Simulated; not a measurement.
Start from `C[CH2][Al]([OH])[SH]` and change one atom or group to get `C[CH2][Al]([OH])[F]`.

PBE0-D4/def2-TZVP geometries, multiplicity 1. Each molecule was computed in one conformer, which needn't be the lowest.

```csv
property,`C[CH2][Al]([OH])[SH]`
HOMO–LUMO gap (ωB97M-V/def2-TZVPP) / eV,11.13
size of the dipole moment (PBE/def2-TZVPP) / D,0.85
"ideal-gas entropy at 298 K and 1 bar (rigid rotor, harmonic PBE0-D4/def2-TZVP) / J/(mol·K)",383
LUMO energy (B3LYP/def2-TZVPP) / eV,-0.45
HOMO energy (ωB97M-V/def2-TZVPP) / eV,-9.78
HOMO–LUMO gap (PBE0/def2-TZVPP) / eV,7.43
```

**Question.** What does the change do to each property? (Best estimate.)

**Answer.** The program gave:
| property | `C[CH2][Al]([OH])[F]` | shift |
| --- | --- | --- |
| HOMO–LUMO gap (ωB97M-V/def2-TZVPP) / eV | 11.66 | 0.53 |
| size of the dipole moment (PBE/def2-TZVPP) / D | 0.73 | -0.12 |
| ideal-gas entropy at 298 K and 1 bar (rigid rotor, harmonic PBE0-D4/def2-TZVP) / J/(mol·K) | 360 | -23 |
| LUMO energy (B3LYP/def2-TZVPP) / eV | -0.59 | -0.14 |
| HOMO energy (ωB97M-V/def2-TZVPP) / eV | -10.41 | -0.63 |
| HOMO–LUMO gap (PBE0/def2-TZVPP) / eV | 7.90 | 0.47 |

With PBE0 the HOMO falls by 0.57 eV and the LUMO falls by 0.11 eV, so the gap widens by about 0.46 eV. PBE moves the HOMO by -0.51 eV and ωB97M-V by -0.63 eV. The zero-point energy changes by -17.9 kJ/mol with -3 modes. Dipoles are sizes alone; their direction can turn. Modes under 60 cm⁻¹, often nearly free rotors, make the harmonic entropy too high.

B3LYP here is the variant with VWN-RPA as its local correlation; programs differ in this.

Positive LUMOs are unbound, so they and the gaps depend on the basis.

Wall-clock times of runs on species here (11 to 12 atoms): PBE0-D4/def2-TZVPP single point (2 runs), 2 to 3.4 s each on 2 to 4 threads, plus one NVIDIA H100 GPU for one of the runs; PBE0-D4/def2-TZVP vibrational analysis (2 runs), 91 s to 1.8 min each on 2 to 4 threads, plus one NVIDIA H100 GPU for one of the runs. They ran on AMD EPYC 7R13 or Arm Neoverse V2. The hosts and some GPUs were shared, and the program was a development build.
